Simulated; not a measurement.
Harmonic frequencies (cm⁻¹) at PBE0-D4/def2-TZVP from the program: 77, 97, 161, 218, 353, 440, 450, 479, 764, 772, 780, 866, 879, 965, 972, 1424, 2121, 2141, 2151, 3124, 3220.

(1) Which molecule is it?
A. `[GeH3][Sb]1[CH2][S]1`
B. `N=[C](N)[InH2]`
C. `Cl[SiH]1[SiH2][GeH2]1`
D. `C=C=[N][AlH2]`

## Answers

(1) A.

Wall-clock times of runs on species here: PBE0-D4/def2-TZVP vibrational analysis (4 runs), 86 s to 3.8 min each. They ran on 2 to 4 threads of Arm Neoverse V1 or Arm Neoverse V2 (where recorded). Some shared hosts; development build.
